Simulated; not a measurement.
Results of a calculation; reference values are marked as such.
At63+, configuration [Ar] 3d4. Code: a radial shooting solver on a logarithmic mesh with Libxc functionals. Model: scalar-relativistic Kohn-Sham, SCAN, spin-polarised, spherical densities, finite nucleus; open shells are filled with parallel spins first (spin-orbit coupling, left out, can overturn this in heavy ions); meta-GGA in the generalised Kohn-Sham scheme; Fermi nuclear charge, rms radius 5.5391 fm.

Unscreened Slater integrals over Kohn-Sham orbitals (cm^-1). They are taken over the spin-up orbitals.

integral,value
"F0(3d,3d)",1398200
"F2(3d,3d)",723370
"F4(3d,3d)",468130
"F0(3d,3p)",1299000
"F2(3d,3p)",623250
"G1(3d,3p)",661660
"G3(3d,3p)",444390
"F0(3d,3s)",1300500
"G2(3d,3s)",527860
"F0(3d,2p)",1768400
"F2(3d,2p)",537140
"G1(3d,2p)",506930
"G3(3d,2p)",291900
"F0(3p,3p)",1242700
"F2(3p,3p)",619840
"F0(3p,3s)",1241600
"G1(3p,3s)",808470
"F0(3p,2p)",1648900
"F2(3p,2p)",421180
"G0(3p,2p)",170110
"G2(3p,2p)",187590
"F0(3s,3s)",1243400
"F0(3s,2p)",1625500
"G1(3s,2p)",169960
"F0(2p,2p)",3424000
"F2(2p,2p)",1612400

Derived for the open shells (J is the average intra-shell exchange parameter used in DFT+U). 3d: Racah B = F2/49 - 5 F4/441 = 9455 cm^-1, C = 35 F4/441 = 37150 cm^-1, C/B = 3.93, F4/F2 = 0.647, J = (F2 + F4)/14 = 85110 cm^-1.

Timing: the calculation behind this took 0.14 s of wall time on one thread (processor not recorded).
